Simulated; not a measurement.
Reactions of `[F][SnH]([F])[O]C(F)(F)F`.

Gas-phase electronic energies from the program, PBE0-D4/def2-TZVP geometries. CCSD(T)/CBS adds triple-zeta CCSD(T) − MP2 to the extrapolated MP2 energy (def2 sets, frozen cores). This one scheme is used for every species. DFT in def2-TZVPP. B3LYP here is the variant with VWN-RPA as its local correlation; programs differ in this. def2 core potentials past Kr. For I, Se, Sn outer-core shells are correlated without core-valence functions, which leaves a few kJ/mol of doubt a bond. Scalar relativity is left out up to krypton. Each species was taken in one conformer, which may not be the lowest.

```csv
reaction,HF/CBS(def2) (eV),B3LYP-D4 (eV),MP2/CBS(def2) (eV),CCSD(T)/CBS(def2) (eV)
`[F][SnH]([F])[O]C(F)(F)F` + H–F → `FC(F)(F)F` + `[OH][SnH]([F])[F]`,-0.04,0.04,0.10,0.09
`[F][SnH]([F])[O]C(F)(F)F` + `CCI` → `[F][SnH]([F])[I]` + `CCOC(F)(F)F`,-0.69,-0.58,-0.50,-0.51
`[F][SnH]([F])[O]C(F)(F)F` + `C[SeH]` → `C[Se]C(F)(F)F` + `[OH][SnH]([F])[F]`,0.60,0.23,0.15,0.23
`[F][SnH]([F])[O]C(F)(F)F` + HI → `[F][SnH]([F])[I]` + `OC(F)(F)F`,-0.87,-0.85,-0.95,-0.86
```

Largest T1 diagnostic: 0.015, for `[OH][SnH]([F])[F]`.

Wall times of runs on species here: PBE0-D4/def2-TZVP vibrational analysis (10 runs), 1.2 s to 2.4 min each. They ran on 2 to 4 threads of AMD EPYC 7R13 or Arm Neoverse V2 (where recorded), plus one NVIDIA H100 GPU for one of the runs. Some shared hosts and GPUs; development build.
